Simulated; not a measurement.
`[CH3][Ge][O][SiH3]` + H₂O → `[CH3][Ge][OH]` + `O[SiH3]` at 298.15 K and 1 bar (formal hydrolysis of a Ge–O bond).

Computed with an electronic-structure code on PBE0-D4/def2-TZVP structures; ΔE is electronic, products minus reactants. CBS: MP2 limit from def2 TZ/QZ plus the TZ coupled-cluster correction, frozen cores. This one scheme is used for every species. For Ge outer-core shells are correlated without core-valence functions, which leaves a few kJ/mol of doubt a bond. Scalar relativity is left out up to krypton. One conformer a species, not always the lowest.

```json
{"species": "`[CH3][Ge][O][SiH3]`", "CCSD(T)/CBS energy (Eh)": "-2482.07221", "H − E (kJ/mol)": "191.4", "S (J/(mol·K))": "367.8"}
{"species": "H₂O", "CCSD(T)/CBS energy (Eh)": "-76.37941", "H − E (kJ/mol)": "66.4", "S (J/(mol·K))": "188.7"}
{"species": "`[CH3][Ge][OH]`", "CCSD(T)/CBS energy (Eh)": "-2191.75471", "H − E (kJ/mol)": "143.8", "S (J/(mol·K))": "303.0"}
{"species": "`O[SiH3]`", "CCSD(T)/CBS energy (Eh)": "-366.69042", "H − E (kJ/mol)": "113.6", "S (J/(mol·K))": "257.8"}
```

H − E and S are ideal-gas, rigid-rotor, harmonic terms from PBE0-D4/def2-TZVP, for one conformer and one mirror image of each species. 1 Eh = 2625.50 kJ/mol, R = 8.31446 J/(mol·K).

**Question.** By hand: ΔE, ΔH, ΔS and ΔG.

**Answer.** ΔE = (-2191.75471) + (-366.69042) − (-2482.07221) − (-76.37941) = 0.00649 Eh = 17.0 kJ/mol. Δ(H − E) = 143.8 + 113.6 − 191.4 − 66.4 = -0.4, so ΔH = 16.6 kJ/mol. ΔS = 303.0 + 257.8 − 367.8 − 188.7 = 4.3 J/(mol·K). ΔG = 16.6 − 298.15 × (4.3)/1000 = 15.3 kJ/mol.

**Question.** By hand: the equilibrium constant, and the temperature at which ΔG would vanish if ΔH and ΔS stayed fixed.

**Answer.** log₁₀ K = −ΔG/(RT ln 10) = -2.7. ΔG = 0 at ΔH/ΔS = 3860 K, far beyond where these terms or the molecules hold.

The number of gas molecules stays the same, so ΔS is small and ΔH decides. A doubt of 5 kJ/mol in ΔE shifts log₁₀ K by 0.9 here. Other conformers and mirror images would add mixing entropy, several J/(mol·K) or more a flexible species. These are equilibria of isolated gas molecules and say nothing of rates. Largest T1 diagnostic: 0.014 (customary marks: 0.02 for closed shells, 0.045 for open ones).

Wall times of runs on species here (3 to 10 atoms): PBE0-D4/def2-TZVP relaxation (4 runs), 0.8 to 70 s each; PBE0-D4/def2-TZVP vibrational analysis (4 runs), 0.8 s to 7.9 min each. They ran on 2 threads (processor not recorded). The program was a development build.
